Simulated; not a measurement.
Reactions of CH6FNOSi (`N[SiH](F)CO`).

Program: an electronic-structure code. Geometries: PBE0-D4/def2-TZVP. ΔE: electronic, gas phase. CCSD(T)/CBS is the MP2 limit (def2-TZVPP, def2-QZVPP) plus CCSD(T) − MP2 in def2-TZVPP, frozen cores. This one scheme is used for every species. Triplets are unrestricted, without spin–orbit coupling. def2 core potentials past Kr. For Br, In outer-core shells are correlated without core-valence functions, which leaves a few kJ/mol of doubt a bond. Scalar relativity is left out up to krypton. Each species was taken in one conformer, which may not be the lowest.

Question: Order these by ΔE at CCSD(T)/CBS, lowest first. (Best estimate.)
A. `N[SiH](F)CO` → `CO[SiH](N)F`
B. `N[SiH](F)CO` + `[Br][In]([Br])[Br]` → `N[SiH](Br)CO` + `[F][In]([Br])[Br]`
C. `N[SiH](F)CO` → `[CH2]` (triplet) + `N[SiH](O)F`
D. `N[SiH](F)CO` → `NC(F)[SiH2]O`
E. `N[SiH](F)CO` → `N[SiH2]C(O)F`
F. `N[SiH](F)CO` + HCl → `N[SiH](F)CCl` + H₂O
G. `N[SiH](F)CO` + H–F → `N[SiH](F)F` + CH₃OH
H. `N[SiH](F)CO` + H₂S → `OC[SiH](F)S` + NH₃

Answer: G (-164.4 kJ/mol), A (-125.7 kJ/mol), F (-40.3 kJ/mol), H (+3.8 kJ/mol), B (+122.6 kJ/mol), D (+158.7 kJ/mol), E (+209.6 kJ/mol), C (+251.4 kJ/mol).

Largest T1 diagnostic: 0.012, for `N[SiH2]C(O)F`.

Wall-clock times of runs on species here (2 to 11 atoms): PBE0-D4/def2-TZVPP single point (18 runs), 0.15 to 6.5 s each; PBE0-D4/def2-TZVP vibrational analysis (13 runs), 0.8 to 87 s each. They ran on 2 to 4 threads of various AMD EPYC, Arm Neoverse and Intel Xeon processors (where recorded). Some hosts were shared, and the program was a development build.
